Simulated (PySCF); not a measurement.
C5H6F2.
Cartesian coordinates in Å at the PBE0-D3(BJ)/def2-SVP level; atoms count from 1:
```xyz
13
C5H6F2 angstrom
C      2.696    0.199    0.325
C      1.503    0.411   -0.161
C      0.305    0.627   -0.641
C     -0.762   -0.431   -0.737
C     -1.968   -0.171    0.131
F     -0.244   -1.643   -0.423
F     -1.173   -0.503   -2.036
H      3.517   -0.128   -0.322
H      2.907    0.333    1.390
H      0.023    1.623   -1.004
H     -2.703   -0.971   -0.035
H     -1.674   -0.156    1.188
H     -2.423    0.794   -0.131
```

The closed-shell ground state was solved at several levels (PySCF, density fitting, gas phase, non-relativistic).

```json
{"level": "BP86/pcSseg-1", "basis functions": "149", "HOMO (eV)": "-6.88", "LUMO (eV)": "-1.21", "gap (eV)": "5.67", "dipole (D)": "2.07"}
{"level": "PBE0/6-31G", "basis functions": "75", "HOMO (eV)": "-7.83", "LUMO (eV)": "0.21", "gap (eV)": "8.04", "dipole (D)": "2.48"}
{"level": "PBE/pcSseg-1", "basis functions": "149", "HOMO (eV)": "-6.77", "LUMO (eV)": "-1.11", "gap (eV)": "5.66", "dipole (D)": "2.04"}
{"level": "B97-2/pcSseg-1", "basis functions": "149", "HOMO (eV)": "-7.74", "LUMO (eV)": "-0.19", "gap (eV)": "7.55", "dipole (D)": "2.22"}
{"level": "OPBE/pcSseg-1", "basis functions": "149", "HOMO (eV)": "-6.73", "LUMO (eV)": "-1.02", "gap (eV)": "5.71", "dipole (D)": "2.02"}
{"level": "mPW1PW91/pcSseg-1", "basis functions": "149", "HOMO (eV)": "-8.02", "LUMO (eV)": "-0.15", "gap (eV)": "7.87", "dipole (D)": "2.25"}
{"level": "KT3/pcSseg-1", "basis functions": "149", "HOMO (eV)": "-6.79", "LUMO (eV)": "-1.09", "gap (eV)": "5.70", "dipole (D)": "2.04"}
{"level": "PBE0/STO-3G", "basis functions": "41", "HOMO (eV)": "-5.04", "LUMO (eV)": "3.18", "gap (eV)": "8.22", "dipole (D)": "1.14"}
{"level": "LDA/pcSseg-1", "basis functions": "149", "HOMO (eV)": "-6.95", "LUMO (eV)": "-1.34", "gap (eV)": "5.61", "dipole (D)": "2.16"}
```

Question: Estimate the row for BLYP/pcSseg-1, a basis of 149 functions; the other rows only guide the guess.

Answer: HOMO -6.62 eV, LUMO -0.98 eV, gap 5.64 eV, dipole 2.05 D.

Question: Over all these levels, which gives the widest orbital gap and which the narrowest?

Answer: PBE0/STO-3G (global hybrid, 25 % exact exchange) has the widest, 8.22 eV, and LDA/pcSseg-1 (LDA) the narrowest, 5.61 eV. Functional and basis both differ between the two, so the spread mixes both effects.

Question: In the pcSseg-1 basis, how does the gap go with the fixed share of exact exchange?

Answer: LDA (0 %) 5.61 eV; BLYP (0 %) 5.64 eV; PBE (0 %) 5.66 eV; BP86 (0 %) 5.67 eV; KT3 (0 %) 5.70 eV; OPBE (0 %) 5.71 eV; B97-2 (21 %) 7.55 eV; mPW1PW91 (25 %) 7.87 eV. Each rise in the share widens the gap here.

Question: How far do the dipole and the HOMO energy spread over the levels?

Answer: The dipole runs from 1.14 to 2.48 D (mean 2.05 D) and the HOMO from -8.02 to -5.04 eV.

One conformer stands for the species.

Cost: 10 timed runs behind this (inputs of 13 atoms) took 3.2 to 18 s of wall time each (median 15 s), on one thread of Arm Neoverse V2. Of these: PBE0/STO-3G NMR shielding, 3.2 s; B97-2/pcSseg-1 NMR shielding, 12 s; LDA/pcSseg-1 NMR shielding, 14 s; BP86/pcSseg-1 NMR shielding, 16 s; PBE/pcSseg-1 NMR shielding, 17 s; OPBE/pcSseg-1 NMR shielding, 18 s. The times give a sense of scale, and aren't a controlled comparison. The hosts were shared, so the times are rough.
